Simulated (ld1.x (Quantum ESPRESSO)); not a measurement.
## Transferability test, ultrasoft potential for cobalt (Co)

Co, ultrasoft, made with ld1.x (Quantum ESPRESSO) 7.5 (PBE, fully relativistic). Core [Ar], reference 3d7 4s2 4p0. Waves: 4s (bound): rcut 2.50, rcutus 2.70 bohr; 4s channel at 2.65 Ry: rcut 2.50, rcutus 2.70 bohr; 4p (bound, empty): rcut 2.90, rcutus 3.65 bohr; 4p channel at 0.35 Ry: rcut 2.90, rcutus 3.65 bohr; 3d (bound): rcut 0.95, rcutus 1.10 bohr; 3d channel at 0.05 Ry: rcut 0.95, rcutus 1.10 bohr. Local part: all-electron potential smoothed inside 0.95 bohr (lloc = -1). Core correction: none. Augmentation charge: PSQ, radius 1.10 bohr.

Open shells are filled in proportion to 2j + 1 (rel_dist='average').

Energies are relative to the spin-unpolarised reference configuration 3d7 4s2 4p0; without spin polarisation the order of configurations can differ from experiment. Not all tests gave a result: test run stopped at test 7 of 7 (negative rho), 1 before it not solved. Left out of the table: 3d7 4s0 4p1 (solver errors, printed error -2.9 eV).

Its overlap operator is not positive definite in a basis up to 400 Ry (lowest eigenvalue s -0.45), so the file is unfit for use: the generalised eigenproblem breaks down once the basis is large enough, and its test numbers describe a broken file.

```csv
valence configuration,charge,ΔE all-electron (eV),error AE − PS (meV)
3d7 4s1 4p0,+1,9.030,+12
3d7 4s0 4p0,+2,25.816,+120
3d6 4s0 4p0,+3,61.685,+73
3d6 4s2 4p0,+1,15.182,-67
3d8 4s1 4p0,0,-1.203,-23
```

Levels in the configuration 3d6 4s0 4p0:

```
   level  all-electron (eV)  pseudo (eV)
3d j=3/2            -45.296      -45.563
3d j=5/2            -45.075      -45.334
```

Note: ghost states, extra bound levels that the all-electron valence spectrum of the same l lacks: p3/2 at -64.7 eV, p1/2 at -48.1 eV (s not tested). A true bound ghost makes a file unfit for plane-wave use.

Run time: the run behind this needed 3.3 s of wall time on one thread (processor not recorded).
